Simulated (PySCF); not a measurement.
A series of related molecules.

All values: PBE0/pcSseg-1 (PySCF) at GFN2-xTB geometries, gas phase, one conformer each.

Question: Rank by the lowest IAO charge on any atom, highest value first.
A. `Cc1ccc2n[nH]nc2c1`
B. `Clc1ccc2n[nH]nc2c1`
C. `[SiH3]c1ccc2n[nH]nc2c1`

Answer: B (-0.247 e), C (-0.273 e), A (-0.424 e).

Question: Rank by LUMO energy, lowest first.
A. `Cc1ccc2n[nH]nc2c1`
B. `CC1=CC2=NNN=C2C([SiH3])=C1`
C. `Fc1ccc2n[nH]nc2c1`

Answer: C (-1.73 eV), B (-1.58 eV), A (-1.39 eV).

All values together:

| SMILES | change | formula | μ (D) | HOMO (eV) | LUMO (eV) | lowest IAO charge (e) | highest IAO charge (e) | lowest Hirshfeld charge (e) | highest Hirshfeld charge (e) |
| --- | --- | --- | --- | --- | --- | --- | --- | --- | --- |
| Cc1ccc2n[nH]nc2c1 | parent | C7H7N3 | 0.61 | -6.70 | -1.39 | -0.424 (C) | +0.321 (H) | -0.149 (N) | +0.174 (H) |
| [SiH3]c1ccc2n[nH]nc2c1 | CH3 replaced by SiH3 | C6H7N3Si | 0.48 | -6.92 | -1.72 | -0.273 (C) | +0.607 (Si) | -0.145 (N) | +0.314 (Si) |
| Clc1ccc2n[nH]nc2c1 | CH3 replaced by Cl | C6H4ClN3 | 1.70 | -7.02 | -1.82 | -0.247 (N) | +0.325 (H) | -0.143 (N) | +0.177 (H) |
| Cc1cc([SiH3])c2n[nH]nc2c1 | H replaced by SiH3 | C7H9N3Si | 0.73 | -6.78 | -1.58 | -0.424 (C) | +0.610 (Si) | -0.147 (N) | +0.306 (Si) |
| Fc1ccc2n[nH]nc2c1 | CH3 replaced by F | C6H4FN3 | 1.56 | -7.02 | -1.73 | -0.269 (F) | +0.324 (H) | -0.146 (N) | +0.177 (H) |

Give the shifts from the parent, `Cc1ccc2n[nH]nc2c1`.

```csv
SMILES,change in μ (D),change in HOMO (eV),change in LUMO (eV)
[SiH3]c1ccc2n[nH]nc2c1,-0.13,-0.22,-0.33
Clc1ccc2n[nH]nc2c1,+1.09,-0.32,-0.43
Cc1cc([SiH3])c2n[nH]nc2c1,+0.12,-0.08,-0.19
Fc1ccc2n[nH]nc2c1,+0.95,-0.32,-0.34
```

Run times: 5 timed runs behind this (PBE0/pcSseg-1 NMR shielding; inputs of 14 to 20 atoms) took 32 s to 2.6 min of wall time each (median 68 s), on one thread of Arm Neoverse N1 or Arm Neoverse V1 (where recorded). Some hosts were shared with other jobs.
